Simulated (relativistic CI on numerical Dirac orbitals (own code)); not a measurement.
# Md⁴⁺ (5f11) in a crystal field

Calculated by Dirac-Coulomb-Breit CI, KLI orbitals optimised for each configuration, model QED, valence Slater integrals scaled by 0.85, one configuration in a parametric crystal field (own radial code).

Field parameters in Wybourne normalisation; cubic f-shell fields have B⁴₄ = √(5/14) B⁴₀ and B⁶₄ = −√(7/2) B⁶₀. The field is a parameter set, without covalency.

S and J are read from ⟨S²⟩ = S(S + 1) and ⟨J²⟩ = J(J + 1) of each level; they are not fictitious spins.

D4h, B20 = -5200, B40 = 170, B44 = 3050, B60 = -1560, B64 = 2030 cm⁻¹, the lowest 10 levels:

| E (cm⁻¹) | Degeneracy | Irrep | S | J |
| --- | --- | --- | --- | --- |
| 0.0 | 2 | Γ6 | 1.41 | 7.49 |
| 551 | 2 | Γ7 | 1.41 | 7.49 |
| 732 | 2 | Γ7 | 1.42 | 7.49 |
| 861 | 2 | Γ6 | 1.42 | 7.49 |
| 1212 | 2 | Γ6 | 1.41 | 7.49 |
| 1645 | 2 | Γ7 | 1.41 | 7.49 |
| 1822 | 2 | Γ7 | 1.42 | 7.49 |
| 1871 | 2 | Γ6 | 1.42 | 7.49 |
| 10492 | 2 | Γ7 | 1.01 | 4.60 |
| 10519 | 2 | Γ6 | 1.01 | 4.55 |

Principal g values of the ground doublet: 0.06, 0.06, 16.67.

D3h, B20 = 600, B40 = -1890, B60 = -1190, B66 = -620 cm⁻¹, the lowest 10 levels:

| E (cm⁻¹) | Degeneracy | S | J |
| --- | --- | --- | --- |
| 0.0 | 2 | 1.42 | 7.50 |
| 37.9 | 2 | 1.42 | 7.50 |
| 102 | 2 | 1.42 | 7.50 |
| 172 | 2 | 1.41 | 7.50 |
| 236 | 2 | 1.42 | 7.50 |
| 336 | 2 | 1.42 | 7.50 |
| 517 | 2 | 1.42 | 7.50 |
| 597 | 2 | 1.42 | 7.50 |
| 10109 | 2 | 1.00 | 4.50 |
| 10207 | 2 | 0.99 | 4.51 |

Principal g values of the ground doublet: 0.43, 8.75, 8.75.

C2v, B20 = -2480, B22 = -740, B40 = -150, B42 = -880, B44 = -210, B60 = 1720, B62 = 1050, B64 = -980, B66 = 910 cm⁻¹, the lowest 16 levels:

```csv
E (cm⁻¹),Degeneracy,S,J
0.0,2,1.42,7.50
180,2,1.42,7.50
352,2,1.41,7.50
577,2,1.42,7.50
715,2,1.42,7.50
935,2,1.42,7.50
1009,2,1.42,7.50
1257,2,1.41,7.50
10188,2,1.00,4.51
10412,2,0.99,4.54
10546,2,1.01,4.58
10664,2,1.01,4.52
11003,2,1.00,4.53
12848,2,1.02,5.50
12855,2,1.02,5.50
12908,2,1.02,5.48
```

Principal g values of the ground doublet: 0.87, 1.74, 14.00.

Oh, B40 = 9330, B60 = 1740 cm⁻¹, the lowest 10 levels:

```
E (cm⁻¹)  Degeneracy  Irrep     S     J
     0.0           4     Γ8  1.41  7.47
    25.8           2     Γ7  1.42  7.49
     392           4     Γ8  1.41  7.47
    1765           2     Γ6  1.42  7.48
    1987           4     Γ8  1.41  7.43
   10435           4     Γ8  1.01  4.67
   10881           2     Γ6  0.98  4.52
   11036           4     Γ8  1.01  4.49
   11893           4     Γ8  1.09  5.49
   12306           2     Γ7  1.08  5.61
```

Oh, B40 = -6360, B60 = 1480 cm⁻¹, the lowest 10 levels:

```csv
E (cm⁻¹),Degeneracy,Irrep,S,J
0.0,2,Γ6,1.41,7.49
107,4,Γ8,1.42,7.49
115,2,Γ7,1.42,7.49
1355,4,Γ8,1.41,7.47
1420,4,Γ8,1.41,7.47
10092,2,Γ6,0.99,4.55
10613,4,Γ8,0.99,4.52
11117,4,Γ8,1.01,4.56
12289,2,Γ6,1.02,5.49
12515,4,Γ8,1.05,5.54
```

Principal g values of the ground doublet: 5.91, 5.91, 5.91.

The next free-ion level lies 10017 cm⁻¹ above the lowest; the field splits the ground level into components whose J stays near 15/2 as long as their spread is small against that gap.

Levels of this model without a field, named by their leading LS term: ⁴I°15/2 0, ²G°9/2 10017, ²H°11/2 12267, ⁴I°13/2 14707, ²P°3/2 15807, ⁴I°9/2 23025, ²D°5/2 24210, ⁴G°11/2 25588 cm⁻¹.
